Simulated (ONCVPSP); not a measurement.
## Plane-wave convergence, ONCV potential for N (Z = 7)

```
Element                 : N (Z = 7)
Generator               : ONCVPSP 4.0.1
Type                    : optimised norm-conserving Vanderbilt (ONCV)
Functional              : LDA (Perdew-Wang 92)
Relativity              : scalar-relativistic
Frozen core             : [He]
Valence charge          : 5
Reference configuration : 2s2 2p2.5 (charge +0.5)
Partial waves           : 2s: rc 1.10 bohr, ncon 5, nbas 9, qcut 4.9 1/bohr, 1 projector; 2p: rc 2.55 bohr, ncon 4, nbas 7, qcut 4.9 1/bohr, 1 projector; d scattering state at 0.27 Ha: rc 2.00 bohr, ncon 4, nbas 8, qcut 5.7 1/bohr, 2 projectors, debl 3 Ha
Local potential         : polynomial inside 0.75 bohr (lpopt 3, dvloc0 3 Ha)
Core correction         : none
```

For each optimised wave give the share of its norm inside rc, the residual kinetic energy above qcut (Ha) and the cutoffs (Ha) for errors of 10, 1, 0.1 and 0.01 mHa per electron.

```json
{"wave": "2s", "norm inside rc": "0.426", "residual KE": "1.8e-02", "10 mHa": "15.7", "1 mHa": "142.7", "0.1 mHa": "181.4", "0.01 mHa": "202.3"}
{"wave": "2p", "norm inside rc": "0.930", "residual KE": "3.2e-05", "10 mHa": "7.7", "1 mHa": "9.6", "0.1 mHa": "11.3", "0.01 mHa": "19.6"}
{"wave": "d projector 1", "norm inside rc": "0.099", "residual KE": "1.9e-06", "10 mHa": "3.0", "1 mHa": "6.9", "0.1 mHa": "10.8", "0.01 mHa": "14.0"}
{"wave": "d projector 2", "norm inside rc": "0.179", "residual KE": "1.0e-03", "10 mHa": "12.0", "1 mHa": "16.3", "0.1 mHa": "40.2", "0.01 mHa": "72.4"}
```

The occupied waves need 143 Ha and 181 Ha for 1 and 0.1 mHa. Its largest configuration-test error is +4109 meV.

Run time: the ONCVPSP run behind this took 1.8 s on one thread (processor not recorded).
